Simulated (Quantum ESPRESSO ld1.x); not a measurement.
The numbers below are computed, except where a source is named.
The fermium ion Fm3+, 97 electrons, occupied as [Rn] 5f11. Code: ld1.x of Quantum ESPRESSO 7.5. Model: Dirac Kohn-Sham, PW91, spin-unpolarised, spherical densities, point nucleus; open shells are shared between the two j in proportion to 2j + 1.

X-ray form factor f0, the Fourier transform of the density (f0(0) = 97):

sin(theta)/lambda (1/angstrom),f0 (electrons)
0.05,96.125
0.1,93.641
0.15,89.924
0.2,85.454
0.25,80.687
0.3,75.972
0.4,67.439
0.5,60.413
0.6,54.674
0.8,45.829
1,39.271
1.25,33.010
1.5,27.985
2,20.405

The run behind this took 1.1 s of wall time on one thread (processor not recorded).
